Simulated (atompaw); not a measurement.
# americium (Am) PAW (atompaw): all-electron and pseudo phase curves

Am (Z = 95), PAW, made with atompaw 4.2.0.5 (PBEsol, scalar-relativistic). Core [Xe] 4f14 5d10, reference 5f7 6s2 6p6 6d0 7s1.5 7p0 (charge +0.5). Waves: 6s (bound): rc 2.05 bohr; 7s (bound): rc 2.10 bohr; 6p (bound): rc 2.95 bohr; 7p (bound, empty): rc 2.55 bohr; 6d (bound, empty): rc 3.00 bohr; 6d channel at 1.05 Ry: rc 3.00 bohr; 5f (bound): rc 1.70 bohr; 5f channel at 0.85 Ry: rc 1.70 bohr. Local part: bessel scheme, radius 2.65 bohr. Core correction: smooth core density matched at 1.90 bohr. Augmentation charge: besselshape compensation charge, radius 2.55 bohr; PAW radius 3.00 bohr; waves and projectors: custom rrkj gramschmidtortho.

The phase is arctan(r·u′/u) with u = r·R(r), unwrapped; energies in Ry, scanned from -6 to 5 Ry. A pole is an energy at which the radial function vanishes at the test radius. The pseudo phase is shifted by a multiple of π to meet the all-electron one at the reference energy, and phase errors are pseudo minus all-electron; the curves can meet again beyond the range given. Levels narrower than the energy grid can be missing from the lists of poles.

Q: For each channel, where are the poles, and over which energies does the pseudopotential scatter like the atom?

A:

```
channel  radius (bohr)  reference energy (Ry)  poles, all-electron  poles, pseudo  unbroken range about the reference energy with phases within 0.05 rad  phase error 1 Ry above the reference energy (rad)
      s           3.01                  -0.47          -3.92, 2.08    -3.92, 2.07                                                              below 4.6                                             -0.001
      p           3.01                  -0.21          -1.71, 3.91    -1.71, 4.46                                                        the whole range                                             +0.018
      d           3.01                  -0.28                 0.72           0.72                                                              below 2.9                                             -0.000
      f           3.01                  -0.41          -0.32, 3.72    -0.32, 3.80                                                        the whole range                                             +0.000
```

Phases in the d channel:

| E (Ry) | all-electron | pseudo |
| --- | --- | --- |
| -6.00 | 1.430 | 1.429 |
| -5.52 | 1.423 | 1.423 |
| -5.04 | 1.415 | 1.415 |
| -4.56 | 1.406 | 1.406 |
| -4.08 | 1.396 | 1.395 |
| -3.60 | 1.382 | 1.382 |
| -3.12 | 1.365 | 1.365 |
| -2.64 | 1.342 | 1.342 |
| -2.16 | 1.310 | 1.309 |
| -1.68 | 1.257 | 1.256 |
| -1.20 | 1.153 | 1.153 |
| -0.72 | 0.841 | 0.841 |
| -0.24 | -0.652 | -0.652 |
| 0.24 | -1.393 | -1.393 |
| 0.72 | -1.571 | -1.571 |
| 1.20 | -1.667 | -1.667 |
| 1.68 | -1.750 | -1.751 |
| 2.16 | -1.860 | -1.863 |
| 2.64 | -2.076 | -2.093 |
| 3.12 | -2.778 | -2.913 |
| 3.60 | -3.989 | -4.105 |
| 4.08 | -4.381 | -4.439 |
| 4.56 | -4.523 | -4.565 |

Cost: the atompaw run behind this needed 13 s (wall time) on one thread (processor not recorded).
